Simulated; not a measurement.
Correlation energies from several functionals, in hartree. Species: Rb [Kr] 5s1; C2+ [He] 2s2; Br23+ [Ne] 3s2; S4+ [Ne] 3s2. Method: non-relativistic Kohn-Sham, LDA (Slater exchange, Perdew-Wang correlation), spin-polarised, spherical densities, point nucleus; computed with a radial shooting solver on a logarithmic mesh with Libxc functionals. Every spin shell is full or empty, so the densities are truly spherical. Functionals are evaluated on that one density, not self-consistently.

functional       Rb        C2+     Br23+       S4+
PW92        -3.3448   -0.27352   -1.3519   -1.0296
VWN5        -3.3599   -0.27467   -1.3574   -1.0346
PZ          -3.3428   -0.27326   -1.3541   -1.0277
Wigner      -1.9281   -0.19944  -0.66061  -0.63348
Chachiyo    -3.2971   -0.26767   -1.3394   -1.0126
PBE         -1.7976  -0.095702  -0.49440  -0.44760
LYP         -1.7835   -0.11461  -0.59173  -0.52085
P86         -2.0484   -0.10753  -0.70079  -0.51837
TPSS        -1.7994  -0.097478  -0.49951  -0.45240
revTPSS     -1.8268   -0.10251  -0.50723  -0.46377
r2SCAN      -1.8146  -0.096497  -0.51794  -0.45947
Tao-Mo      -1.7182  -0.074266  -0.45671  -0.40835

Timing: 4 timed runs behind this took 0.07 to 0.18 s of wall time each, on one thread (processor not recorded).
